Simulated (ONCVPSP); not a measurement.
# LDA (Perdew-Wang 92) ONCV dataset for antimony, scalar-relativistic all-electron reference.

- Element: antimony
- Generator: ONCVPSP 4.0.1
- Type: optimised norm-conserving Vanderbilt (ONCV)
- Functional: LDA (Perdew-Wang 92)
- Relativity: scalar-relativistic
- Frozen core: [Ar] 3d10
- Valence charge: 23
- Reference configuration: 4s2 4p6 4d10 5s2 5p2.75 (charge +0.25)
- Partial waves: 4s+5s: rc 1.10 bohr, ncon 3, nbas 8, qcut 10.7 1/bohr, 2 projectors; 4p+5p: rc 1.55 bohr, ncon 4, nbas 7, qcut 10.4 1/bohr, 2 projectors; 4d: rc 1.10 bohr, ncon 4, nbas 9, qcut 17 1/bohr, local
- Local potential: the d channel
- Core correction: Teter function, fcfact 3, rcfact 1.55

All-electron outer shells of the reference configuration (LDA (PZ), scalar-relativistic, ld1.x):

| shell | level (eV) | outermost node (bohr) | outermost maximum (bohr) |
| --- | --- | --- | --- |
| 3p | -751.96 | 0.13 | 0.30 |
| 3d | -518.12 | – | 0.24 |
| 4s | -150.48 | 0.39 | 0.73 |
| 4p | -103.59 | 0.39 | 0.76 |
| 4d | -35.54 | 0.38 | 0.84 |
| 5s | -14.94 | 0.95 | 1.88 |
| 5p | -6.70 | 1.04 | 2.29 |

Problem. Estimate the cutoffs (Ha) at which the residual kinetic energy of the hardest occupied pseudo-wave falls to 1 and 0.1 mHa per electron.

Solution. 55 Ha and 70 Ha.

Problem. Does the potential have ghost states?

Solution. No bound ghost flagged; no localised positive-energy state flagged.

Problem. Which valence shell sets the plane-wave cutoff?

Solution. 4d: 55 Ha for 1 mHa per electron, against 44 Ha for 4s.

Problem. Tests: 4s2 4p6 4d10 5s2 5p3; 4s2 4p6 4d10 5s2 5p2; 4s2 4p6 4d10 5s2 5p1; 4s2 4p6 4d10 5s2 5p0. Which has the largest error in its energy relative to the reference configuration, and how large is it?

Solution. 4s2 4p6 4d10 5s2 5p0, with -13 meV (all-electron minus pseudo) on +48.08 eV.

Cost: the ONCVPSP run behind this needed 3.9 s of wall time on one thread (processor not recorded).
